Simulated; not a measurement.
Computed with an electronic-structure code on PBE0-D4/def2-TZVP structures; ΔE is electronic, products minus reactants. CCSD(T)/CBS is the MP2 limit (def2-TZVPP, def2-QZVPP) plus CCSD(T) − MP2 in def2-TZVPP, frozen cores. This one scheme is used for every species. Functionals use def2-TZVPP. B3LYP here is the variant with VWN-RPA as its local correlation; programs differ in this. HSE06 is defined as in plane-wave codes. For Se outer-core shells are correlated without core-valence functions, which leaves a few kJ/mol of doubt a bond. Scalar relativity is left out up to krypton. One conformer a species, not always the lowest.

Consider the substitution at a C–C bond: `N#CC[SeH]` + `C=N` → `C=NC[SeH]` + `C#N`.

| level | ΔE (kJ/mol) | difference from CCSD(T)/CBS |
| --- | --- | --- |
| LDA (SPW92) | 28.0 | -0.7 |
| PBE-D4 | 32.0 | 3.3 |
| revPBE-D4 | 30.3 | 1.6 |
| BLYP-D4 | 29.6 | 0.9 |
| r2SCAN-D4 | 32.1 | 3.4 |
| B97M-V | 34.9 | 6.2 |
| PBE0-D4 | 34.4 | 5.7 |
| B3LYP-D4 | 32.1 | 3.4 |
| r2SCANh-D4 | 32.9 | 4.2 |
| r2SCAN0-D4 | 34.0 | 5.3 |
| HSE06-D4 | 34.4 | 5.7 |
| BHLYP-D4 | 34.1 | 5.4 |
| CAM-B3LYP-D4 | 32.2 | 3.5 |
| ωB97X-V | 32.6 | 3.9 |
| ωB97M-V | 32.7 | 4.0 |
| B2PLYP | 32.5 | 3.8 |
| PBE-QIDH | 33.8 | 5.1 |
| PBE | 34.0 | 5.3 |
| BLYP | 33.8 | 5.1 |
| r2SCAN | 32.7 | 4.0 |
| PBE0 | 36.1 | 7.4 |
| B3LYP | 35.2 | 6.5 |
| r2SCAN0 | 34.6 | 5.9 |
| HSE06 | 35.9 | 7.2 |
| BHLYP | 36.2 | 7.5 |
| CAM-B3LYP | 33.9 | 5.2 |
| RPA@PBE/def2-TZVPP | 30.5 | 1.8 |
| HF/def2-SVP | 36.4 | 7.7 |
| MP2/def2-SVP | 26.7 | -2.0 |
| CCSD/def2-SVP | 29.0 | 0.3 |
| CCSD(T)/def2-SVP | 27.3 | -1.4 |
| HF/def2-TZVPP | 38.3 | 9.6 |
| MP2/def2-TZVPP | 29.6 | 0.9 |
| CCSD/def2-TZVPP | 32.1 | 3.4 |
| CCSD(T)/def2-TZVPP | 30.1 | 1.4 |
| MP2/def2-QZVPP | 28.7 | 0.0 |
| SCS-MP2/def2-QZVPP | 29.9 | 1.2 |
| HF/CBS(def2) | 38.1 | 9.4 |
| MP2/CBS(def2) | 28.2 | -0.5 |
| CCSD/CBS(def2) | 30.7 | 2.0 |
| CCSD(T)/CBS | 28.7 | 0 |

Largest T1 diagnostic among the species: 0.014.

Leaving LDA and LC-ωPBE aside and taking each functional with its dispersion term where it has one, the values spread over 5.2 kJ/mol, from BLYP-D4 to B97M-V. LDA lies −6.0 kJ/mol from PBE without D4. The D4 term adds −3.0 kJ/mol with B3LYP and −1.7 kJ/mol with PBE0; it sums over pairs of atoms, weighted by their polarisabilities, and B3LYP, whose exchange is more repulsive, gets the larger term. In def2-TZVPP, CCSD(T) changes the Hartree–Fock value by −8.2 kJ/mol (the triples alone add −2.0 kJ/mol) and MP2 changes it by −8.7 kJ/mol.

CCSD(T)/CBS has its own doubt, a few kJ/mol and more with outer-core shells, so smaller differences from it don't rank the levels.

Wall times of runs on species here (3 to 9 atoms): BLYP-D4/def2-TZVPP single point (4 runs), 0.3 to 2 s each on 2 to 4 threads; BHLYP-D4/def2-TZVPP single point (4 runs), 0.35 to 2.8 s each on 2 to 4 threads; LC-wPBE/def2-TZVPP single point (2 runs), 1.8 to 2.5 s each on 2 to 4 threads; r2SCAN-D4/def2-TZVPP single point (4 runs), 0.6 to 4.6 s each on 2 to 4 threads; CCSD(T)/def2-QZVPP single point (2 runs), 3.6 to 21 s each on 2 threads; PBE0-D4/def2-TZVP vibrational analysis (4 runs), 3.6 to 93 s each on 2 to 4 threads. The processor was Arm Neoverse V2 (where recorded). Some hosts were shared, so the times are rough. The program was a development build.
